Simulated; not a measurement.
Reactions of `BC(C)C=N`.

Isolated molecules relaxed with PBE0-D4/def2-TZVP; ΔE leaves out vibrations. CCSD(T)/CBS is the MP2 limit (def2-TZVPP, def2-QZVPP) plus CCSD(T) − MP2 in def2-TZVPP, frozen cores. This one scheme is used for every species. Triplets are unrestricted, without spin–orbit coupling. For Br, Se outer-core shells are correlated without core-valence functions, which leaves a few kJ/mol of doubt a bond. Scalar relativity is left out up to krypton. One conformer a species, not always the lowest. Close contacts that the SMILES don't draw, and that count in the energies: Br···B 2.28 Å in `BC(C)Br`.

```json
{"reaction": "`BC(C)C=N` → `CN1CBC1`", "CCSD/CBS(def2) (kJ/mol)": "55", "CCSD(T)/CBS(def2) (kJ/mol)": "55"}
{"reaction": "`BC(C)C=N` + SiH₄ → `CC([SiH3])C=N` + BH₃", "CCSD/CBS(def2) (kJ/mol)": "15", "CCSD(T)/CBS(def2) (kJ/mol)": "14"}
{"reaction": "`BC(C)C=N` → `NCC1BC1`", "CCSD/CBS(def2) (kJ/mol)": "63", "CCSD(T)/CBS(def2) (kJ/mol)": "65"}
{"reaction": "`BC(C)C=N` → `[CH2]` (triplet) + `BCC=N`", "CCSD/CBS(def2) (kJ/mol)": "418", "CCSD(T)/CBS(def2) (kJ/mol)": "430"}
{"reaction": "`BC(C)C=N` + `CCN[SiH3]` → `BNCC` + `CC([SiH3])C=N`", "CCSD/CBS(def2) (kJ/mol)": "-101", "CCSD(T)/CBS(def2) (kJ/mol)": "-106"}
{"reaction": "`BC(C)C=N` + HBr → `BC(C)Br` + `C=N`", "CCSD/CBS(def2) (kJ/mol)": "8", "CCSD(T)/CBS(def2) (kJ/mol)": "3"}
{"reaction": "`BC(C)C=N` → `BNCC=C`", "CCSD/CBS(def2) (kJ/mol)": "-128", "CCSD(T)/CBS(def2) (kJ/mol)": "-128"}
{"reaction": "`BC(C)C=N` + H₂Se → `BC(C)[SeH]` + `C=N`", "CCSD/CBS(def2) (kJ/mol)": "24", "CCSD(T)/CBS(def2) (kJ/mol)": "23"}
{"reaction": "`BC(C)C=N` → `CC1(C)BN1`", "CCSD/CBS(def2) (kJ/mol)": "-59", "CCSD(T)/CBS(def2) (kJ/mol)": "-61"}
{"reaction": "`BC(C)C=N` + H–F → `CC(F)C=N` + BH₃", "CCSD/CBS(def2) (kJ/mol)": "75", "CCSD(T)/CBS(def2) (kJ/mol)": "77"}
```

Largest T1 diagnostic: 0.012, for `BNCC=C`.

Wall times of runs on species here (2 to 14 atoms): PBE0-D4/def2-TZVPP single point (19 runs), 0.15 to 10 s each; PBE0-D4/def2-TZVP vibrational analysis (12 runs), 1.2 s to 5 min each; PBE0-D4/def2-TZVP relaxation (19 runs), 0.76 s to 1.7 min each; CCSD(T)/def2-TZVPP single point (19 runs), 0.25 s to 4.3 min each. They ran on 2 to 4 threads of various AMD EPYC, Arm Neoverse and Intel Xeon processors (where recorded). Some hosts were shared, so the times are rough. The program was a development build.
